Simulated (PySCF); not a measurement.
Method: PBE-D3(BJ)/def2-TZVP // B3LYP-D3(BJ)/def2-TZVP in PySCF 2.14.0. Isolated molecules, 0 K electronic values unless said otherwise. One relaxed conformer stands for a flexible species; it need not be the lowest. Excitations are Tamm–Dancoff values on a coarser integration grid. The basis has no diffuse functions, so Rydberg states are missing or too high.

Reference species (SMILES): `[SiH2]=NC=[SiH2]` (Si–C–N–Si torsion 180°) (neutral, multiplicity 1).

```yaml
S1–T1 gap (TDA): 1.35 eV
T1 excitation (TDA): 1.30 eV
brightest of the four lowest singlets (TDA): 3.62 eV
```

Changed species: `N=C=[SiH][SiH3]`.

**Question.** Predict the effect on the S1–T1 gap (TDA), T1 excitation (TDA) and brightest of the four lowest singlets (TDA).

**Answer.** the S1–T1 gap (TDA) falls by 0.27 eV, to 1.08 eV; the T1 excitation (TDA) rises by 0.88 eV, to 2.18 eV; the brightest of the four lowest singlets (TDA) rises by 0.61 eV, to 4.23 eV.
